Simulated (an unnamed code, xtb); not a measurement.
One start relaxed at several levels (xtb for GFN2-xTB, else the unnamed code in def2-TZVP; correlated levels with the program's default frozen cores; the unnamed code runs restricted): [CH7Si2]+ (intended: bonds 2 C–H, 2 C–Si, 5 H–Si), positions of Si1 and C2 exchanged.

```xyz
10

Si     0.4900    -0.1613    -0.5109
C     -0.5097     1.2572    -1.1543
Si     0.0588    -0.8864     1.3018
H     -0.0240     2.2509    -2.1079
H     -1.8912     1.4796    -0.7456
H      0.4063    -1.0104    -1.1906
H      1.5510     0.1101    -0.5055
H      0.9384    -2.0360     1.4621
H     -1.3606    -1.2226     1.2385
H      0.3413     0.2189     2.2124
```
Charge +1, spin multiplicity 1.

MP2 started from a stationary point reached with B3LYP (VWN5)/def2-TZVP. Bonds are judged by distance (1.2 times the sum of covalent radii, 1.32 for bridging hydrogen, 1.5 where pieces are held stiffly; atoms across a flat four-ring of two O, N, S or halogen bridges, and doubly bridged s-block atoms, are not joined).

```json
[
 {"level": "GFN2-xTB", "first stationary point": "minimum", "lowering from it (kcal/mol)": "0.0", "final structure": "same bonds", "point group": "Cs", "C–Si bonds (Å)": "1.844 to 1.996", "Si–Si bonds (Å)": "-", "C–H bonds (Å)": "1.094", "lowest mode (cm⁻¹)": "85", "rough cost (core-s, shared machine)": "-"},
 {"level": "PBE", "first stationary point": "minimum", "lowering from it (kcal/mol)": "0.0", "final structure": "lost Si–H, Si–H, C–H, C–H; formed Si–Si, Si–H, Si–H, Si–H … (bonds: 2 C–H, 2 C–Si, 6 H–Si, 1 Si–Si)", "point group": "C2v", "C–Si bonds (Å)": "1.870", "Si–Si bonds (Å)": "2.501", "C–H bonds (Å)": "1.096", "lowest mode (cm⁻¹)": "235", "rough cost (core-s, shared machine)": "200"},
 {"level": "B3LYP (VWN5)", "first stationary point": "minimum", "lowering from it (kcal/mol)": "0.0", "final structure": "lost Si–H, Si–H, C–H, C–H; formed Si–Si, Si–H, Si–H, Si–H … (bonds: 2 C–H, 2 C–Si, 6 H–Si, 1 Si–Si)", "point group": "C2v", "C–Si bonds (Å)": "1.864", "Si–Si bonds (Å)": "2.512", "C–H bonds (Å)": "1.089", "lowest mode (cm⁻¹)": "246", "rough cost (core-s, shared machine)": "200"},
 {"level": "MP2", "first stationary point": "minimum", "lowering from it (kcal/mol)": "0.0", "final structure": "lost Si–H, Si–H, C–H, C–H; formed Si–Si, Si–H, Si–H, Si–H … (bonds: 2 C–H, 2 C–Si, 6 H–Si, 1 Si–Si)", "point group": "C2v", "C–Si bonds (Å)": "?", "Si–Si bonds (Å)": "?", "C–H bonds (Å)": "1.089", "lowest mode (cm⁻¹)": "?", "rough cost (core-s, shared machine)": "400 (from a pre-relaxed start)"}
]
```

Q: Estimate the withheld MP2 entries.

A: 
- MP2, C–Si bonds (Å): 1.860
- MP2, Si–Si bonds (Å): 2.497
- MP2, lowest mode (cm⁻¹): 236

B3LYP (VWN5): The intended structure (bonds 2 C–H, 2 C–Si, 5 H–Si) lies 9.91 kcal/mol higher at this level.
MP2: The intended structure (bonds 2 C–H, 2 C–Si, 5 H–Si) lies 11.2 kcal/mol higher at this level.
